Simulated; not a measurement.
Q: Coulomb parameter of the 6d shell of neutral darmstadtium in the model configuration [Rn] 5f14 6d9 7s1, as a second difference U = [E(n + 0.5) + E(n - 0.5) - 2 E(n)] / (0.5)^2 with all orbitals relaxed. "Bare": the charge of the atom changes with n. "Screened": the 7s shell takes up the change at fixed total charge, which measures U(6d,6d) + U(7s,7s) - 2 U(6d,7s). All-electron calculation, scalar-relativistic Kohn-Sham, r2SCAN, spin-unpolarised, spherical densities, finite nucleus; meta-GGA in the generalised Kohn-Sham scheme; Fermi nuclear charge, rms radius 6.05 fm (estimated from 0.836 A^(1/3) + 0.57 fm). Program: a radial shooting solver on a logarithmic mesh with Libxc functionals. Estimate both.

A: U(bare) = 8.722 eV, U(screened by 7s) = 0.287 eV, against the Slater integral F0(6d,6d) = 12.846 eV with frozen orbitals. The step up makes a negative ion, whose loosely bound charge lowers the bare value.

Run times: 5 timed runs behind this needed 0.22 s of wall time each, on one thread (processor not recorded).
